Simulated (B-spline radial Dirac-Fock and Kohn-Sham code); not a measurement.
Satellites and hypersatellites of the K lines of Ac⁴³⁺

System: actinium as Ac⁴³⁺ in the configuration [Kr] 4d10.

Method: ΔSCF Dirac-Fock with Breit, self-energy and vacuum polarisation, finite nucleus, configuration average. Computed with a B-spline atomic structure program. Each two-hole energy is an average over J within one jj subconfiguration, not an observable level; in light atoms, where LS coupling holds, the j-resolved values are not observed lines, and for a K spectator the Kα1 hypersatellite is nearly forbidden. Electron correlation is not included.

Lines without a spectator: Kα2 (K-L2) 87667.5 eV, Kα1 (K-L3) 90877.9 eV, Kβ3 (K-M2) 102110.9 eV, Kβ1 (K-M3) 102863.8 eV. Shifts in eV with one spectator hole (a dash: not computed, or left out as unreliable):

| spectator hole | Kα2 | Kα1 | Kβ3 | Kβ1 |
| --- | --- | --- | --- | --- |
| K (1s) | +1322.1 | +1474.9 | +1729.8 | +1767.4 |
| L2 (2p1/2) | +183.5 | +262.6 | – | +464.3 |
| L3 (2p3/2) | +109.8 | +131.5 | +300.5 | – |
| M2 (3p1/2) | – | +45.6 | +81.7 | +98.0 |
| M3 (3p3/2) | +18.96 | – | +60.5 | +64.0 |
| M4 (3d3/2) | +5.85 | +3.17 | – | – |
| M5 (3d5/2) | -0.58 | +5.09 | – | – |
